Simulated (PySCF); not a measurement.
Members of one series of related molecules.

All values: wB97X-D/def2-SVPD (PySCF) at PBE0-D3(BJ)/def2-SVP geometries, gas phase, one conformer each. Core orbitals are frozen in the response; Δα² is half the sum of the squared differences of the principal polarisabilities. The calculation is non-relativistic, for germanium too.

(1) Rank by dipole moment, lowest first.
A. `[Cl:1][C:2]([Cl:3])([Cl:4])[SiH2:5][O:6][GeH3:7]` with C2–Si5–O6–Ge7 39°
B. `[GeH3:1][O:2][SiH2:3][c:4]1[cH:5][cH:6][cH:7][cH:8][cH:9]1` with Ge1–O2–Si3–C4 -2°, O2–Si3–C4–C5 0°
C. `[CH2:1]=[CH:2][CH2:3][SiH2:4][O:5][GeH3:6]` with C1–C2–C3–Si4 108°, C2–C3–Si4–O5 56°, C3–Si4–O5–Ge6 -166°

(2) Rank by mean static polarisability, highest first.
A. `ClC(Cl)(Cl)[SiH2][O][GeH3]`
B. `[GeH3][O][SiH2]c1ccccc1`
C. `C/N=C\[SiH2][O][GeH3]`
D. `[GeH3][O][SiH2]CC=C`

(3) Rank by vertical ionisation energy (ΔSCF), lowest first.
A. `ClC(Cl)(Cl)[SiH2][O][GeH3]`
B. `C/N=C\[SiH2][O][GeH3]`
C. `C=CC[SiH2][O][GeH3]`

Answers

(1) C (0.90 D), B (1.45 D), A (1.68 D).

(2) B (18.76 Å³), A (16.32 Å³), D (14.49 Å³), C (13.71 Å³).

(3) B (8.90 eV), C (9.09 eV), A (10.34 eV).

All values together:

| SMILES | formula | μ (D) | HOMO (eV) | LUMO (eV) | α (Å³) | Δα (Å³) | electrons | α per electron (Å³) | ΔSCF removal energy (eV) |
| --- | --- | --- | --- | --- | --- | --- | --- | --- | --- |
| ClC(Cl)(Cl)[SiH2][O][GeH3] | CH5Cl3GeOSi | 1.68 | -10.23 | 0.77 | 16.32 | 2.97 | 116 | 0.141 | 10.34 |
| C/N=C\[SiH2][O][GeH3] | C2H9GeNOSi | 1.55 | -8.68 | 0.87 | 13.71 | 5.36 | 82 | 0.167 | 8.90 |
| [GeH3][O][SiH2]c1ccccc1 | C6H10GeOSi | 1.45 | -9.07 | 1.05 | 18.76 | 8.72 | 100 | 0.188 | 9.10 |
| C=CC[SiH2][O][GeH3] | C3H10GeOSi | 0.90 | -8.89 | 1.47 | 14.49 | 4.29 | 82 | 0.177 | 9.09 |

Conformers: `[Cl:1][C:2]([Cl:3])([Cl:4])[SiH2:5][O:6][GeH3:7]` with C2–Si5–O6–Ge7 39°; `[CH3:1]/[N:2]=[CH:3]\[SiH2:4][O:5][GeH3:6]` with N2–C3–Si4–O5 -178°, C3–Si4–O5–Ge6 70°; `[GeH3:1][O:2][SiH2:3][c:4]1[cH:5][cH:6][cH:7][cH:8][cH:9]1` with Ge1–O2–Si3–C4 -2°, O2–Si3–C4–C5 0°; `[CH2:1]=[CH:2][CH2:3][SiH2:4][O:5][GeH3:6]` with C1–C2–C3–Si4 108°, C2–C3–Si4–O5 56°, C3–Si4–O5–Ge6 -166°.

Time and hardware: 4 timed runs behind this (TDDFT wB97X-D/def2-SVPD; inputs of 12 to 19 atoms) took 58 s to 10 min of wall time each, on one thread of various AMD EPYC and Arm Neoverse processors. The hosts were shared with other jobs.
